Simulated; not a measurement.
# Molecular dynamics of BrH₅SSi₂

Input:

```yaml
crystal:
  periodic: [false, false, false]
  atoms:
    - { symbol: Si, position_ang: [-0.881912, -0.40987, -0.125939] }
    - { symbol: Br, position_ang: [1.041316, -1.924674, -1.446885] }
    - { symbol: S, position_ang: [-1.273082, -1.919698, 1.121858] }
    - { symbol: H, position_ang: [0.221242, -2.458216, -0.286181] }
    - { symbol: H, position_ang: [-1.688388, -0.196702, -1.359155] }
    - { symbol: Si, position_ang: [0.446548, 1.438489, 0.433303] }
    - { symbol: H, position_ang: [0.855991, 2.156224, -0.803535] }
    - { symbol: H, position_ang: [1.640352, 0.966466, 1.177737] }
    - { symbol: H, position_ang: [-0.362067, 2.347979, 1.288798] }
basis:
  gaussian: { orbitals: def2-mTZVP }
hamiltonian:
  xc: pbe0
md:
  timestep: 0.5
  n_steps: 200
  ensemble: nve
  temperature: 100.0
  initial_velocities: maxwell_boltzmann
  seed: 3896
```

Launched with:

```bash
$ dft run input.yaml --threads 4 --pin off --max-ram 5120MiB --backend cpu --events-out ev --progress --plain --runs-dir out
```

It starts at the highest image of a converged band. Of that band: Neighbouring images differ by up to 1.3 eV, so the band resolves the path poorly. A vibrational analysis at the climbing image gives one clearly imaginary mode, 302i cm⁻¹: a first-order saddle point.

Output, in part (one step line in 4, the closing report, with atoms numbered from 0):

```
md step     0: t =     0.00 fs  T =   100.0 K  F+E_penalty+E_count = -96699.76655749 eV  E_kin = 0.090482 eV  conserved = -96699.67607550 eV  (25 SCF iters)
md step     4: t =     2.00 fs  T =    94.1 K  F+E_penalty+E_count = -96699.76116587 eV  E_kin = 0.085123 eV  conserved = -96699.67604316 eV  (23 SCF iters)
md step     8: t =     4.00 fs  T =    83.9 K  F+E_penalty+E_count = -96699.75189616 eV  E_kin = 0.075883 eV  conserved = -96699.67601353 eV  (23 SCF iters)
md step    12: t =     6.00 fs  T =    76.4 K  F+E_penalty+E_count = -96699.74512669 eV  E_kin = 0.069091 eV  conserved = -96699.67603547 eV  (24 SCF iters)
md step    16: t =     8.00 fs  T =    67.6 K  F+E_penalty+E_count = -96699.73724158 eV  E_kin = 0.061209 eV  conserved = -96699.67603244 eV  (24 SCF iters)
md step    20: t =    10.00 fs  T =    58.7 K  F+E_penalty+E_count = -96699.72909779 eV  E_kin = 0.053100 eV  conserved = -96699.67599796 eV  (25 SCF iters)
md step    24: t =    12.00 fs  T =    57.3 K  F+E_penalty+E_count = -96699.72782133 eV  E_kin = 0.051820 eV  conserved = -96699.67600180 eV  (24 SCF iters)
md step    28: t =    14.00 fs  T =    62.4 K  F+E_penalty+E_count = -96699.73248280 eV  E_kin = 0.056441 eV  conserved = -96699.67604140 eV  (24 SCF iters)
md step    32: t =    16.00 fs  T =    64.8 K  F+E_penalty+E_count = -96699.73464669 eV  E_kin = 0.058601 eV  conserved = -96699.67604534 eV  (23 SCF iters)
md step    36: t =    18.00 fs  T =    63.4 K  F+E_penalty+E_count = -96699.73336943 eV  E_kin = 0.057354 eV  conserved = -96699.67601533 eV  (23 SCF iters)
md step    40: t =    20.00 fs  T =    64.5 K  F+E_penalty+E_count = -96699.73440738 eV  E_kin = 0.058377 eV  conserved = -96699.67602990 eV  (23 SCF iters)
md step    44: t =    22.00 fs  T =    65.1 K  F+E_penalty+E_count = -96699.73497114 eV  E_kin = 0.058917 eV  conserved = -96699.67605370 eV  (23 SCF iters)
md step    48: t =    24.00 fs  T =    60.3 K  F+E_penalty+E_count = -96699.73057217 eV  E_kin = 0.054550 eV  conserved = -96699.67602180 eV  (23 SCF iters)
md step    52: t =    26.00 fs  T =    57.4 K  F+E_penalty+E_count = -96699.72795772 eV  E_kin = 0.051967 eV  conserved = -96699.67599038 eV  (24 SCF iters)
md step    56: t =    28.00 fs  T =    64.0 K  F+E_penalty+E_count = -96699.73390144 eV  E_kin = 0.057888 eV  conserved = -96699.67601344 eV  (24 SCF iters)
md step    60: t =    30.00 fs  T =    74.5 K  F+E_penalty+E_count = -96699.74349870 eV  E_kin = 0.067453 eV  conserved = -96699.67604610 eV  (24 SCF iters)
md step    64: t =    32.00 fs  T =    81.5 K  F+E_penalty+E_count = -96699.74976311 eV  E_kin = 0.073732 eV  conserved = -96699.67603115 eV  (27 SCF iters)
md step    68: t =    34.00 fs  T =    87.7 K  F+E_penalty+E_count = -96699.75538512 eV  E_kin = 0.079366 eV  conserved = -96699.67601875 eV  (24 SCF iters)
md step    72: t =    36.00 fs  T =    95.5 K  F+E_penalty+E_count = -96699.76247630 eV  E_kin = 0.086423 eV  conserved = -96699.67605360 eV  (24 SCF iters)
md step    76: t =    38.00 fs  T =    97.3 K  F+E_penalty+E_count = -96699.76414363 eV  E_kin = 0.088084 eV  conserved = -96699.67605963 eV  (24 SCF iters)
md step    80: t =    40.00 fs  T =    92.1 K  F+E_penalty+E_count = -96699.75937070 eV  E_kin = 0.083353 eV  conserved = -96699.67601745 eV  (24 SCF iters)
md step    84: t =    42.00 fs  T =    89.9 K  F+E_penalty+E_count = -96699.75731300 eV  E_kin = 0.081313 eV  conserved = -96699.67600001 eV  (24 SCF iters)
md step    88: t =    44.00 fs  T =    95.0 K  F+E_penalty+E_count = -96699.76200064 eV  E_kin = 0.085974 eV  conserved = -96699.67602701 eV  (24 SCF iters)
md step    92: t =    46.00 fs  T =   101.7 K  F+E_penalty+E_count = -96699.76804080 eV  E_kin = 0.092008 eV  conserved = -96699.67603277 eV  (24 SCF iters)
md step    96: t =    48.00 fs  T =   108.6 K  F+E_penalty+E_count = -96699.77430501 eV  E_kin = 0.098302 eV  conserved = -96699.67600313 eV  (24 SCF iters)
md step   100: t =    50.00 fs  T =   121.6 K  F+E_penalty+E_count = -96699.78609525 eV  E_kin = 0.110070 eV  conserved = -96699.67602546 eV  (24 SCF iters)
md step   104: t =    52.00 fs  T =   135.1 K  F+E_penalty+E_count = -96699.79833955 eV  E_kin = 0.122264 eV  conserved = -96699.67607590 eV  (23 SCF iters)
md step   108: t =    54.00 fs  T =   138.0 K  F+E_penalty+E_count = -96699.80088083 eV  E_kin = 0.124823 eV  conserved = -96699.67605821 eV  (23 SCF iters)
md step   112: t =    56.00 fs  T =   134.1 K  F+E_penalty+E_count = -96699.79739196 eV  E_kin = 0.121369 eV  conserved = -96699.67602314 eV  (23 SCF iters)
md step   116: t =    58.00 fs  T =   131.9 K  F+E_penalty+E_count = -96699.79539520 eV  E_kin = 0.119355 eV  conserved = -96699.67604050 eV  (23 SCF iters)
md step   120: t =    60.00 fs  T =   127.7 K  F+E_penalty+E_count = -96699.79158605 eV  E_kin = 0.115531 eV  conserved = -96699.67605469 eV  (23 SCF iters)
md step   124: t =    62.00 fs  T =   118.5 K  F+E_penalty+E_count = -96699.78325007 eV  E_kin = 0.107237 eV  conserved = -96699.67601313 eV  (23 SCF iters)
md step   128: t =    64.00 fs  T =   113.6 K  F+E_penalty+E_count = -96699.77880810 eV  E_kin = 0.102812 eV  conserved = -96699.67599567 eV  (23 SCF iters)
md step   132: t =    66.00 fs  T =   117.0 K  F+E_penalty+E_count = -96699.78189839 eV  E_kin = 0.105861 eV  conserved = -96699.67603694 eV  (23 SCF iters)
md step   136: t =    68.00 fs  T =   119.7 K  F+E_penalty+E_count = -96699.78437848 eV  E_kin = 0.108330 eV  conserved = -96699.67604822 eV  (23 SCF iters)
md step   140: t =    70.00 fs  T =   118.7 K  F+E_penalty+E_count = -96699.78340160 eV  E_kin = 0.107374 eV  conserved = -96699.67602731 eV  (24 SCF iters)
md step   144: t =    72.00 fs  T =   118.0 K  F+E_penalty+E_count = -96699.78283102 eV  E_kin = 0.106799 eV  conserved = -96699.67603201 eV  (23 SCF iters)
md step   148: t =    74.00 fs  T =   116.9 K  F+E_penalty+E_count = -96699.78177900 eV  E_kin = 0.105733 eV  conserved = -96699.67604606 eV  (23 SCF iters)
md step   152: t =    76.00 fs  T =   111.9 K  F+E_penalty+E_count = -96699.77732127 eV  E_kin = 0.101286 eV  conserved = -96699.67603521 eV  (23 SCF iters)
md step   156: t =    78.00 fs  T =   106.2 K  F+E_penalty+E_count = -96699.77207331 eV  E_kin = 0.096067 eV  conserved = -96699.67600652 eV  (23 SCF iters)
md step   160: t =    80.00 fs  T =   106.6 K  F+E_penalty+E_count = -96699.77245993 eV  E_kin = 0.096459 eV  conserved = -96699.67600081 eV  (23 SCF iters)
md step   164: t =    82.00 fs  T =   114.6 K  F+E_penalty+E_count = -96699.77972227 eV  E_kin = 0.103697 eV  conserved = -96699.67602541 eV  (23 SCF iters)
md step   168: t =    84.00 fs  T =   124.6 K  F+E_penalty+E_count = -96699.78874224 eV  E_kin = 0.112710 eV  conserved = -96699.67603265 eV  (23 SCF iters)
md step   172: t =    86.00 fs  T =   134.4 K  F+E_penalty+E_count = -96699.79766982 eV  E_kin = 0.121649 eV  conserved = -96699.67602066 eV  (23 SCF iters)
md step   176: t =    88.00 fs  T =   146.6 K  F+E_penalty+E_count = -96699.80863214 eV  E_kin = 0.132602 eV  conserved = -96699.67603029 eV  (22 SCF iters)
md step   180: t =    90.00 fs  T =   158.0 K  F+E_penalty+E_count = -96699.81899536 eV  E_kin = 0.142931 eV  conserved = -96699.67606450 eV  (22 SCF iters)
md step   184: t =    92.00 fs  T =   161.0 K  F+E_penalty+E_count = -96699.82169079 eV  E_kin = 0.145636 eV  conserved = -96699.67605456 eV  (23 SCF iters)
md step   188: t =    94.00 fs  T =   158.3 K  F+E_penalty+E_count = -96699.81926656 eV  E_kin = 0.143257 eV  conserved = -96699.67600970 eV  (23 SCF iters)
md step   192: t =    96.00 fs  T =   160.4 K  F+E_penalty+E_count = -96699.82113584 eV  E_kin = 0.145117 eV  conserved = -96699.67601857 eV  (23 SCF iters)
md step   196: t =    98.00 fs  T =   165.8 K  F+E_penalty+E_count = -96699.82603463 eV  E_kin = 0.149993 eV  conserved = -96699.67604123 eV  (23 SCF iters)
md step   200: t =   100.00 fs  T =   169.6 K  F+E_penalty+E_count = -96699.82944664 eV  E_kin = 0.153431 eV  conserved = -96699.67601584 eV  (27 SCF iters)
Total energy: -96699.82948107 eV, -3553.6531879307 hartree
Atom 0 at    -1.039969    -0.439652    -0.003358 Å, force    -0.217143     0.125388    -0.003754 eV/Å
Atom 1 at     1.178054    -1.909029    -1.548495 Å, force     0.061839     0.033577    -0.215095 eV/Å
Atom 2 at    -1.520606    -1.803167     1.328505 Å, force     0.029053    -0.006394     0.014824 eV/Å
Atom 3 at     0.923091    -3.008721    -0.669794 Å, force    -0.053646    -0.059909     0.097135 eV/Å
Atom 4 at    -1.863356    -0.249013    -1.249733 Å, force     0.231742    -0.055597     0.120172 eV/Å
Atom 5 at     0.469712     1.327170     0.380449 Å, force     0.146101    -0.125666     0.231766 eV/Å
Atom 6 at     0.400333     2.281402    -0.766852 Å, force     0.081478    -0.026229     0.109471 eV/Å
Atom 7 at     1.849208     0.782597     0.568984 Å, force    -0.111655     0.042193    -0.208753 eV/Å
Atom 8 at     0.149684     1.994319     1.674356 Å, force    -0.167769     0.072636    -0.145768 eV/Å
Dipole moment:     0.421984     0.218072    -0.458671 e Å
```

The run went to its last step. The conserved energy stayed within 0.0095 meV per atom of its start (net change 0.0066 meV per atom), so the integration is sound. The kinetic energy rose, since the run started high on the potential surface and went downhill. It ends in pieces (BrH + H4SSi2), so much of that is their flight and rotation, not heat. A run of 0.1 ps of so small a system gives no equilibrium averages. The orbitals stay closed-shell, which can raise the energy where a bond breaks towards radicals; this wasn't checked here.

Between its relaxed ends the band would form Br2–H4 and break Si1–Br2, S3–H4. These pairs go: Br2–H4 1.52 → 1.43 Å, Si1–Br2 2.78 → 3.08 Å, S3–H4 2.12 → 3.38 Å. In the last frame they stand as after the step (other bonds may differ from the relaxed reactants and products). It ends as BrH + H4SSi2. Pairs count as bonded within 1.25 times the sum of covalent radii (0.12 Å more for H–H).

Last frame:

```xyz
9
Properties=species:S:1:pos:R:3
Si -1.040 -0.440 -0.003
Br 1.178 -1.909 -1.548
S -1.521 -1.803 1.329
H 0.923 -3.009 -0.670
H -1.863 -0.249 -1.250
Si 0.470 1.327 0.380
H 0.400 2.281 -0.767
H 1.849 0.783 0.569
H 0.150 1.994 1.674
```

Run time: 3.6 min on 4 threads of Intel(R) Xeon(R) 6975P-C (Granite Rapids), on a shared host, peak memory 0.33 GiB.
